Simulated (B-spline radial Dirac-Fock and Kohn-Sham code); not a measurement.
## Electron momentum distribution of Es¹⁵⁺: Compton profiles

System: the Es¹⁵⁺ ion in the configuration 1s2 2s2 2p6 3s2 3p6 3d10 4s2 4p6 4d10 4f14 5s2 5p6 5d10 5f4 6s2.

Calculated with a radial B-spline solver, using the impulse approximation on relativistic Hartree-Fock (Dirac-Fock) wave functions, averaged over the configuration. pz is in atomic units of momentum; subshell profiles are per electron, for a selection of subshells; open shells are spread over both j values by their weights.

```
  pz  J total   J 3s1/2   J 3p1/2   J 3p3/2   J 6s1/2
   0    5.986    0.0523    0.0303    0.0346     0.363
0.14    5.973    0.0522    0.0303    0.0346     0.357
 0.2    5.959    0.0522    0.0303    0.0346     0.352
0.29    5.931    0.0522    0.0303    0.0346     0.340
0.41    5.879    0.0521    0.0303    0.0346     0.318
0.58    5.784    0.0520    0.0303    0.0346     0.280
0.82    5.621    0.0518    0.0303    0.0346     0.216
 1.2    5.348    0.0513    0.0303    0.0346     0.125
 1.7    5.027    0.0503    0.0303    0.0345    0.0612
 2.3    4.639    0.0487    0.0303    0.0345    0.0484
 3.3    3.774    0.0452    0.0302    0.0343    0.0361
 4.7    2.661    0.0390    0.0298    0.0336   0.00925
 6.7    1.907    0.0290    0.0284    0.0313   0.00657
 9.6    1.269    0.0162    0.0245    0.0250   0.00154
  14   0.6826   0.00608    0.0157    0.0134  0.000847
  19   0.3856   0.00400   0.00712   0.00480  0.000256
  27   0.1829   0.00346   0.00169   0.00158  8.64e-05
  39  0.07486   0.00112   0.00108   0.00138  4.04e-05
  55  0.02968  0.000174  0.000769  0.000632  5.10e-06
  78  0.01142  0.000121  0.000287  0.000148  2.60e-06
```

J(0) = 5.986. The 6s1/2 subshell gives the largest part, 12 %.

Mean momentum ⟨p⟩ by subshell (a.u.): 1s1/2 129, 2s1/2 45.8, 2p1/2 59.0, 2p3/2 45.1, 3s1/2 22.4, 3p1/2 26.6, 3p3/2 22.4, 3d3/2 26.9, 3d5/2 25.7, 4s1/2 12.0, 4p1/2 13.6, 4p3/2 11.9, 4d3/2 13.4, 4d5/2 12.9, 4f5/2 14.3, 4f7/2 14.1, 5s1/2 6.30, 5p1/2 6.79, 5p3/2 6.04, 5d3/2 6.36, 5d5/2 6.14, 5f5/2 5.91, 5f7/2 5.82, 6s1/2 3.48.
